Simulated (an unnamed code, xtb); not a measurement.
One start relaxed at several levels (xtb for GFN2-xTB, else the unnamed code in def2-TZVP; correlated levels with the program's default frozen cores; the unnamed code runs restricted): ZnCl2, start shape: linear.

```xyz
3

Zn     0.0000     0.0000     0.0000
Cl     0.6773     1.4357     1.5112
Cl    -0.6773    -1.4357    -1.5112
```
Charge 0, spin multiplicity 1.

CCSD(T) started from a stationary point reached with frozen-core MP2/def2-TZVP. The start has about D∞h symmetry, which a relaxation tends to keep; saddle points are then followed down their imaginary modes, and whether a run stops on one can hang on numerical noise. Bonds are judged by distance (1.2 times the sum of covalent radii, 1.32 for bridging hydrogen, 1.5 where pieces are held stiffly; atoms across a flat four-ring of two O, N, S or halogen bridges, and doubly bridged s-block atoms, are not joined).

```tsv
level	first stationary point	lowering from it (kcal/mol)	final structure	point group	Cl–Zn bonds (Å)	lowest mode (cm⁻¹)	rough cost (core-s, shared machine)
GFN2-xTB	saddle of order 2, 36i, 35i cm⁻¹	0.7	same bonds, bent, 133°	C2v	2.123	48	-
MP2	minimum	0.0	same bonds, linear	D∞h	2.079	105	200
CCSD(T)	minimum	0.0	same bonds, linear	D∞h	(withheld)	(withheld)	5000 (from a pre-relaxed start)
```

Estimate the withheld CCSD(T) entries.


- CCSD(T), Cl–Zn bonds (Å): 2.097
- CCSD(T), lowest mode (cm⁻¹): 101

MP2, CCSD(T): Frozen core orbitals: 15, fewer than the noble-gas cores hold.
